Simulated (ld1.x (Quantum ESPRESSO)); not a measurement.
# Scattering properties, ultrasoft potential for Nb (Z = 41)

- Element: Nb
- Generator: ld1.x (Quantum ESPRESSO) 7.5
- Type: ultrasoft
- Functional: LDA (PZ)
- Relativity: fully relativistic
- Frozen core: [Kr]
- Valence charge: 5
- Reference configuration: 4d4.5 5s0.5 5p0
- Partial waves: 5s (bound): rcut 2.35, rcutus 3.30 bohr; 5s channel at 0.25 Ry: rcut 2.35, rcutus 3.30 bohr; 5p (bound, empty): rcut 3.05, rcutus 4.25 bohr; 5p channel at 1.25 Ry: rcut 3.05, rcutus 4.25 bohr; 4d (bound): rcut 2.45, rcutus 2.75 bohr; 4d channel at 2.45 Ry: rcut 2.45, rcutus 2.75 bohr
- Local potential: all-electron potential smoothed inside 4.05 bohr (lloc = -2)
- Core correction: a·sin(br)/r model core inside 1.25 bohr
- Augmentation charge: PSQ, inside the norm-conserving radii

Open shells are filled in proportion to 2j + 1 (rel_dist='average').

The phase is arctan(r·u′/u) with u = r·R(r), unwrapped; energies in Ry, scanned from -2 to 5 Ry. A pole is an energy at which the radial function vanishes at the test radius. The pseudo phase is shifted by a multiple of π to meet the all-electron one at the reference energy, and phase errors are pseudo minus all-electron; the curves can meet again beyond the range given. Levels narrower than the energy grid can be missing from the lists of poles.

```csv
channel,radius (bohr),reference energy (Ry),"poles, all-electron","poles, pseudo",unbroken range about the reference energy with phases within 0.05 rad,phase error 1 Ry above the reference energy (rad)
s,4.62,-0.29,"0.01, 2.42","0.01, 2.41, 4.79",below 3.7,-0.000
p1/2,4.62,-0.08,"0.46, 2.99","0.46, 2.78, 4.94",below 3.1,-0.000
p3/2,4.62,-0.08,"0.50, 3.06","0.50, 2.83, 4.94",below 3.1,-0.000
d3/2,4.62,-0.20,"-0.14, 1.48, 4.24","-0.14, 1.54, 4.66",below 0.2,+0.154
d5/2,4.62,-0.19,"-0.13, 1.49, 4.25","-0.13, 1.55, 4.68",below 0.3,+0.148
```

Phases in the d5/2 channel:

```
E (Ry)  all-electron  pseudo
 -2.00         1.418   1.418
 -1.76         1.408   1.408
 -1.52         1.395   1.396
 -1.28         1.379   1.381
 -1.04         1.358   1.359
 -0.80         1.326   1.329
 -0.56         1.268   1.273
 -0.32         1.052   1.062
 -0.08        -1.689  -1.681
  0.16        -1.939  -1.910
  0.40        -2.331  -2.207
  0.64        -3.689  -3.298
  0.88        -4.393  -4.292
  1.12        -4.585  -4.546
  1.36        -4.677  -4.656
  1.60        -4.739  -4.727
  1.84        -4.796  -4.788
  2.08        -4.864  -4.859
  2.32        -4.980  -4.979
  2.56        -5.321  -5.317
  2.80        -6.856  -6.772
  3.04        -7.525  -7.483
  3.28        -7.683  -7.653
  3.52        -7.754  -7.727
  3.76        -7.796  -7.770
  4.00        -7.827  -7.800
  4.24        -7.853  -7.822
  4.48        -7.876  -7.840
  4.72        -7.899  -7.856
  4.96        -7.926  -7.871
```

Time and hardware: the calculation behind this took 3.5 s of wall time on one thread (processor not recorded).
